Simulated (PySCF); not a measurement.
NICS in rings of unrelated molecules.

NICS is the negative of the GIAO shielding at a point without a nucleus: at the ring centre (0) and 1 Å above and below it (1); zz is the component along the ring normal. Level: GIAO PBE0/pcSseg-1 (PySCF, non-relativistic, gas phase) on the GFN2-xTB geometries, one conformer each. Atom numbers follow the mapped SMILES.

Task: Order these rings by mean NICS(1)zz, lowest (most negative) first (ppm).
A. ring N4–C5–P6–C7–C10 in `[CH:1]#[C:2][CH2:3][n:4]1[cH:5][p:6][c:7]([C:8]#[CH:9])[cH:10]1`
B. ring N4–N5–C6–C8–N11 in `[CH2:1]=[CH:2][CH2:3][n:4]1[n:5][c:6]([F:7])[c:8]([S:9][CH3:10])[n:11]1`
C. ring C2–O4–C5–C6–C7–O8 in `[F:1][C:2]1([F:3])[O:4][CH2:5][CH2:6][CH2:7][O:8]1`
D. ring C2–C7–O8 in `[CH3:1][C@@:2]1([O:3][CH:4]([F:5])[F:6])[CH2:7][O:8]1`
E. ring C3–C5–C6 in `[CH3:1][CH2:2][C:3]1([S-:4])[CH2:5][CH2:6]1` (charge -1)

Result: B (-26.9), A (-25.5), E (-21.1), D (-19.2), C (1.8).

| SMILES | ring | NICS(0) | NICS(1) | NICS(1)zz | HOMA | rms pucker (Å) | ring atoms with four or more neighbours |
| --- | --- | --- | --- | --- | --- | --- | --- |
| C=CCn1nc(F)c(SC)n1 | 5-membered ring with 3 N; formal bonds all aromatic | -12.7 | -11.7 | -26.9 | 0.97 | 0.00 | 0 |
| C#CCn1cpc(C#C)c1 | 5-membered ring with N and P; formal bonds all aromatic | -12.9 | -10.8 | -25.5 | 0.81 | 0.00 | 0 |
| CCC1([S-])CC1 | 3-membered carbocycle; formal bonds all single | -43.8 | -8.0 | -21.1 | – | 0.00 | 3 |
| C[C@@]1(OC(F)F)CO1 | 3-membered ring with O; formal bonds all single | -44.4 | -5.9 | -19.2 | – | 0.00 | 2 |
| FC1(F)OCCCO1 | 6-membered ring with 2 O; formal bonds all single | -3.2 | -1.8 | 1.8 | – | 0.21 | 4 |

NICS(0) gives another order. The isotropic NICS(1) gives the same order. HOMA uses Krygowski's 1993 parameters; it is left out where a ring has a four-coordinate atom, a triple bond, no multiple bond or a kind of bond without parameters. NICS(1) and NICS(1)zz are means over the two faces.

Cost: 5 timed runs behind this (PBE0/pcSseg-1 NMR shielding; inputs of 14 to 19 atoms) took 18 to 74 s of wall time each (median 33 s), on one thread of Arm Neoverse V1 or Intel Xeon Platinum 8488C (where recorded). Some hosts were shared, so the times are rough.
